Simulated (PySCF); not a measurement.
ClIn (SMILES [Cl][In]), singlet, at a GFN2-xTB geometry (such geometries of metal compounds can be far from the true shape) (core potentials on In).

Here is a job for PySCF.
```python
from pyscf import gto, scf, dft

mol = gto.M(
    atom='''
In   -0.000000   -0.000000   -0.614930
Cl    0.000000    0.000000    1.772445
''',
    basis='def2-svp',
    ecp={'In': 'def2-svp'},
    charge=0,
    spin=0,
    verbose=4,
)

mf = dft.RKS(mol)
mf.xc = 'b3lyp5'
mf.kernel()
```

**Question.** What does this run give for the number of basis functions, nuclear repulsion energy, HOMO-LUMO gap, total energy, dipole moment, HOMO energy?

**Answer.** 
```json
{
 "number_of_basis_functions": "44",
 "nuclear_repulsion_energy": "79.1314 Eh",
 "HOMO-LUMO gap": "5.06 eV",
 "total_energy": "-650.2051 Eh",
 "dipole_moment": "2.78 D",
 "HOMO energy": "-6.84 eV"
}
```
